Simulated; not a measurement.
Start from `BC(C)C` and change one element to get `C[CH](C)[GaH2]`.

PBE0-D4/def2-TZVP geometries, multiplicity 1.

Scalar relativity is left out up to krypton.

| property | `BC(C)C` |
| --- | --- |
| HOMO energy (PBE/def2-TZVPP) / eV | -7.01 |
| ideal-gas entropy at 298 K and 1 bar (rigid rotor, harmonic PBE0-D4/def2-TZVP) / J/(mol·K) | 307 |
| zero-point energy (PBE0-D4/def2-TZVP) / kJ/mol | 296.4 |
| HOMO energy (B3LYP/def2-TZVPP) / eV | -8.17 |
| size of the dipole moment (PBE/def2-TZVPP) / D | 0.75 |
| size of the dipole moment (ωB97M-V/def2-TZVPP) / D | 0.66 |

**Question.** What does the change do to each property? (Estimate.)

**Answer.** Computed: 
| property | `C[CH](C)[GaH2]` | shift |
| --- | --- | --- |
| HOMO energy (PBE/def2-TZVPP) / eV | -6.02 | 0.99 |
| ideal-gas entropy at 298 K and 1 bar (rigid rotor, harmonic PBE0-D4/def2-TZVP) / J/(mol·K) | 349 | 42 |
| zero-point energy (PBE0-D4/def2-TZVP) / kJ/mol | 276.9 | -19.5 |
| HOMO energy (B3LYP/def2-TZVPP) / eV | -7.00 | 1.17 |
| size of the dipole moment (PBE/def2-TZVPP) / D | 0.82 | 0.07 |
| size of the dipole moment (ωB97M-V/def2-TZVPP) / D | 0.72 | 0.06 |

With PBE0 the HOMO rises by 1.16 eV and the LUMO falls by 0.26 eV, so the gap narrows by about 1.42 eV. PBE moves the HOMO by 0.99 eV and ωB97M-V by 1.30 eV. Dipoles are sizes alone; their direction can turn. Modes under 60 cm⁻¹, often nearly free rotors, make the harmonic entropy too high.

B3LYP here is the variant with VWN-RPA as its local correlation; programs differ in this.

Positive LUMOs are unbound, so they and the gaps depend on the basis.

Wall-clock times of runs on species here (13 atoms): PBE0-D4/def2-TZVPP single point (2 runs), 3 to 6 s each; B97M-V/def2-TZVPP single point (2 runs), 9 to 13 s each; wB97M-V/def2-TZVPP single point (2 runs), 12 to 21 s each; PBE0-D4/def2-TZVP relaxation (2 runs), 41 s to 1.8 min each; PBE0-D4/def2-TZVP vibrational analysis (2 runs), 2.5 to 5.3 min each. They ran on 2 to 4 threads of Arm Neoverse V2 (where recorded). Some hosts were shared, and the program was a development build.
